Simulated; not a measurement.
Effect of the nuclear size on neutral astatine, [Hg] 6p5. Method: Dirac Kohn-Sham, BLYP, spin-unpolarised, spherical densities, finite nucleus; open shells are shared between the two j in proportion to 2j + 1; Fermi nuclear charge, rms radius 5.5391 fm; computed with a radial shooting solver on a logarithmic mesh with Libxc functionals. The rms radius is varied about that value; shifts are against it.

[
 {"rms radius (fm)": "4.8024", "total energy shift (eV)": "-43.9", "density at nucleus (e/bohr^3)": "3.749e+06", "1s1/2 shift (meV)": "-17300", "2s1/2 shift (meV)": "-2720", "5s1/2 shift (meV)": "-35.9", "6s1/2 shift (meV)": "-5.08", "6p1/2 shift (meV)": "0.177", "6p3/2 shift (meV)": "0.373"},
 {"rms radius (fm)": "5.0018", "total energy shift (eV)": "-32.4", "density at nucleus (e/bohr^3)": "3.678e+06", "1s1/2 shift (meV)": "-12800", "2s1/2 shift (meV)": "-2000", "5s1/2 shift (meV)": "-26.5", "6s1/2 shift (meV)": "-3.74", "6p1/2 shift (meV)": "0.130", "6p3/2 shift (meV)": "0.275"},
 {"rms radius (fm)": "5.5391", "total energy shift (eV)": "0", "density at nucleus (e/bohr^3)": "3.505e+06", "1s1/2 shift (meV)": "0.000", "2s1/2 shift (meV)": "0.000", "5s1/2 shift (meV)": "0.000", "6s1/2 shift (meV)": "0.000", "6p1/2 shift (meV)": "0.000", "6p3/2 shift (meV)": "0.000"},
 {"rms radius (fm)": "5.8382", "total energy shift (eV)": "18.8", "density at nucleus (e/bohr^3)": "3.419e+06", "1s1/2 shift (meV)": "7410", "2s1/2 shift (meV)": "1160", "5s1/2 shift (meV)": "15.3", "6s1/2 shift (meV)": "2.17", "6p1/2 shift (meV)": "-0.075", "6p3/2 shift (meV)": "-0.159"},
 {"rms radius (fm)": "6.2315", "total energy shift (eV)": "44.2", "density at nucleus (e/bohr^3)": "3.315e+06", "1s1/2 shift (meV)": "17500", "2s1/2 shift (meV)": "2740", "5s1/2 shift (meV)": "36.2", "6s1/2 shift (meV)": "5.11", "6p1/2 shift (meV)": "-0.177", "6p3/2 shift (meV)": "-0.376"}
]

Slopes of the eigenvalues against <r^2> in GHz/fm^2, as finite differences over the two radii next to the reference (eigenvalue slopes, not the field-shift constants of lines): 1s1/2 539000, 2s1/2 84400, 5s1/2 1120, 6s1/2 158, 6p1/2 -5.48, 6p3/2 -11.6.

Time and hardware: 5 timed runs behind this took 0.24 to 0.25 s of wall time each (median 0.24 s), on one thread (processor not recorded).
